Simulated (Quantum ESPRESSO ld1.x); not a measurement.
Problem. These are the eigenvalues of the occupied orbitals of an atom or ion with whole-number occupations (hartree). All-electron calculation, scalar-relativistic Kohn-Sham, PBEsol, spin-unpolarised, spherical densities, point nucleus. Program: ld1.x of Quantum ESPRESSO 7.5.

1s: -5390.14
2s: -1046.57
2p: -834.885
3s: -272.505
3p: -215.061
3d: -172.829
4s: -73.7029
4p: -55.0472
4d: -38.9583
4f: -22.7895
5s: -17.7375
5p: -11.7288
5d: -6.17498
6s: -3.13803
6p: -1.70854
5f: -1.10195
6d: -0.58959

Which element is it, and in what charge state? The configuration may be excited.

Solution. Z = 101, mendelevium, charge +2: Md2+ in [Rn] 5f11 6d2. The list shows which subshells hold electrons but not how many an open one holds; the 1s level, -5390.1 hartree, gives Z - s = 103.8 by -(Z - s)^2/2, which with screening and relativity narrows Z to a few neighbours, and the depths of the outer levels then fix element, charge and occupations together.

Run time: the run behind this took 0.83 s of wall time on one thread of Intel Xeon at 2.6 GHz. The host was shared with other jobs.
